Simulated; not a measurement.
Results of a calculation; reference values are marked as such.
Problem. The mean radii <r> (bohr) of the occupied orbitals of an atom or ion are listed with their occupations. Code: a radial shooting solver on a logarithmic mesh with Libxc functionals. Model: non-relativistic Kohn-Sham, TPSS, spin-polarised, spherical densities, point nucleus; meta-GGA in the generalised Kohn-Sham scheme.

| orbital | occ. | <r> |
|---|---|---|
| 1s down | 1 | 0.01542 |
| 1s up | 1 | 0.01542 |
| 2s up | 1 | 0.06409 |
| 2s down | 1 | 0.06406 |
| 2p up | 3 | 0.05400 |
| 2p down | 3 | 0.05397 |
| 3s up | 1 | 0.1533 |
| 3s down | 1 | 0.1535 |
| 3p up | 3 | 0.1446 |
| 3p down | 3 | 0.1448 |
| 3d up | 5 | 0.1244 |
| 3d down | 2 | 0.1245 |

Name the element and its charge. Open shells, if any, are filled with parallel spins first.

Solution. Z = 98, californium, charge +73: Cf73+ in [Ar] 3d7. The 1s radius gives Z: for a bare nucleus <r> = 1.5/Z, 0.01531 bohr for Z = 98, and screening makes it slightly larger (0.01542 here). The occupations add up to 25, and the charge is Z minus that.

Cost: the calculation behind this needed 0.08 s of wall time on one thread (processor not recorded).
